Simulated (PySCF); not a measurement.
A species of formula C6H5N has this rotational fingerprint, computed with wB97X-D/def2-SVPD in PySCF (dipole) on a GFN2-xTB geometry, gas phase:

* Rotational constants: A = 32721, B = 863.0, C = 845.3 MHz
* Dipole components: |μa| = 5.58 D, |μb| = 0.55 D, |μc| = 0.01 D
* Inertial defect: -3.17 u·Å²
* κ: -1.00

Question: Which structure is it? (One computed conformer of each.)
A. `C=C=C=C(C)C#N`
B. `[CH2:1]=[C:2]=[CH:3]/[CH:4]=[CH:5]/[C:6]#[N:7]` with C2–C3–C4–C5 180°
C. `CC#C/C=C/C#N`

Answer: C. It is CC#C/C=C/C#N. The candidates at the same level (rigid rotor, commonest isotopes):

```csv
SMILES,A (MHz),B (MHz),C (MHz),μa (D),μb (D),μc (D),Δ (u·Å²),point group,rotor
C=C=C/C=C/C#N,16750,961.1,914.5,5.11,1.37,0.00,-3.38,Cs,near-prolate asymmetric top
C=C=C=C(C)C#N,5131,1527,1185,3.33,2.95,0.00,-3.13,Cs,asymmetric top
CC#C/C=C/C#N,32721,863.0,845.3,5.58,0.55,0.01,-3.17,–,–
```

`C=C=C/C=C/C#N` has A 49 % too low; `C=C=C=C(C)C#N` has A 84 % too low. No structure here is proved a minimum.

Cost: 3 timed runs behind this (TDDFT wB97X-D/def2-SVPD; inputs of 12 atoms) took 22 to 32 s of wall time each, on one thread of Arm Neoverse V1 or Arm Neoverse V2 (where recorded). Some hosts were shared, so the times are rough.
